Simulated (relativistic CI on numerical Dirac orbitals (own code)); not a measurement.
Cf4+ (5f8) in a crystal field

Calculated by Dirac-Coulomb-Breit CI, separate exchange-only KLI orbitals for each configuration, model QED (radiative potential, 1s self-energy scaled to tabulated hydrogen-like ionisation energies), valence Slater integrals scaled by 0.8, one configuration in a parametric crystal field (own radial code).

Field parameters in Wybourne normalisation; cubic f-shell fields have B⁴₄ = √(5/14) B⁴₀ and B⁶₄ = −√(7/2) B⁶₀. The field is a parameter set, without covalency.

S and J are read from ⟨S²⟩ = S(S + 1) and ⟨J²⟩ = J(J + 1) of each level; they are not fictitious spins.

Oh, B40 = 8060, B60 = 630 cm⁻¹, the lowest 16 levels:

| E (cm⁻¹) | Degeneracy | Irrep | S | J |
| --- | --- | --- | --- | --- |
| 0.0 | 1 | A1 | 2.67 | 5.87 |
| 202 | 3 | T1 | 2.68 | 5.91 |
| 420 | 3 | T2 | 2.69 | 5.94 |
| 1293 | 1 | A2 | 2.67 | 5.96 |
| 1448 | 3 | T2 | 2.65 | 5.94 |
| 1489 | 2 | E | 2.64 | 5.92 |
| 5012 | 1 | A1 | 2.39 | 4.13 |
| 5189 | 3 | T1 | 2.38 | 4.10 |
| 5395 | 2 | E | 2.37 | 4.10 |
| 6348 | 3 | T1 | 2.79 | 4.95 |
| 6435 | 3 | T2 | 2.36 | 4.04 |
| 6835 | 3 | T2 | 2.75 | 4.78 |
| 7404 | 3 | T1 | 2.78 | 4.75 |
| 7426 | 2 | E | 2.77 | 4.89 |
| 9345 | 3 | T2 | 2.57 | 2.96 |
| 10009 | 3 | T1 | 2.68 | 3.32 |

Oh, B40 = -3700, B60 = 3060 cm⁻¹, the lowest 10 levels:

| E (cm⁻¹) | Degeneracy | Irrep | S | J |
| --- | --- | --- | --- | --- |
| 0.0 | 2 | E | 2.67 | 6.00 |
| 14.8 | 3 | T2 | 2.67 | 6.00 |
| 78.2 | 1 | A2 | 2.70 | 6.00 |
| 203 | 3 | T2 | 2.66 | 5.96 |
| 237 | 1 | A1 | 2.65 | 5.93 |
| 249 | 3 | T1 | 2.66 | 5.95 |
| 3975 | 2 | E | 2.34 | 4.04 |
| 4510 | 3 | T1 | 2.44 | 4.20 |
| 4564 | 3 | T2 | 2.35 | 4.06 |
| 5756 | 3 | T1 | 2.80 | 4.96 |

The next free-ion level lies 4552 cm⁻¹ above the lowest; the field splits the ground level into components whose J stays near 6 as long as their spread is small against that gap.

Levels of this model without a field, named by their leading LS term (the scale mimics covalency, so terms lie below those of the real free ion): ⁷F6 0, ⁷F4 4552, ⁷F5 6012, ⁷F3 8877, ⁷F2 9073, ⁷F1 11293, ⁷F0 11467, ³H6 15949 cm⁻¹.
